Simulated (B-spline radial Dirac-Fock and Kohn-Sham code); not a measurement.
Scattering functions of Fm⁸²⁺

System: Fm⁸²⁺ in the configuration [Ne] 3s2 3p6.

Model: configuration-average Dirac-Fock orbitals. Program: a radial finite-basis atomic code. f₀ is the Fourier transform of the spherical electron density, S the Waller-Hartree incoherent function, and s = sin θ/λ.

```
s (Å⁻¹)      f₀       S
      0  18.000   0.000
   0.05  17.997   0.004
    0.1  17.988   0.014
   0.15  17.972   0.032
    0.2  17.951   0.056
   0.25  17.923   0.088
    0.3  17.889   0.126
   0.35  17.850   0.171
    0.4  17.804   0.222
   0.45  17.753   0.280
    0.5  17.695   0.344
    0.6  17.564   0.491
    0.7  17.411   0.660
    0.8  17.237   0.850
    0.9  17.043   1.059
      1  16.830   1.285
    1.1  16.600   1.526
    1.2  16.355   1.780
    1.4  15.821   2.319
    1.6  15.242   2.884
    1.8  14.630   3.463
      2  13.996   4.042
    2.5  12.394   5.439
      3  10.881   6.707
    3.5   9.558   7.822
      4   8.467   8.791
      5   6.935  10.335
      6   6.000  11.475
```

f₀ starts at the number of electrons, 18, and has fallen to half at s ≈ 3.76 Å⁻¹. The sum of ⟨r²⟩ over the electrons is 0.1676 bohr².

Values without a named source are computed, but for edge energies of neutral atoms, which are taken from tables.
